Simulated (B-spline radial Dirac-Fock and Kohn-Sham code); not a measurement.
The computed values come from an atomic code on a B-spline grid: Dirac-Fock densities.

Question: This computed X-ray form factor belongs to an atom or ion in its tabulated ground configuration. Which?

| sin θ/λ (Å⁻¹) | f₀ |
| --- | --- |
| 0.03 | 65.963 |
| 0.04 | 65.934 |
| 0.11 | 65.506 |
| 0.23 | 63.889 |
| 0.48 | 57.655 |
| 0.98 | 41.177 |
| 2.58 | 15.615 |
| 4.17 | 9.835 |
| 5.31 | 7.036 |

Answer: Md³⁵⁺, with 66 electrons in [Kr] 4d10 4f14 5s2 5p4. f₀ tends to the number of electrons as s goes to zero, which the first rows give only roughly, and the rate of fall reflects the nuclear charge, 101.
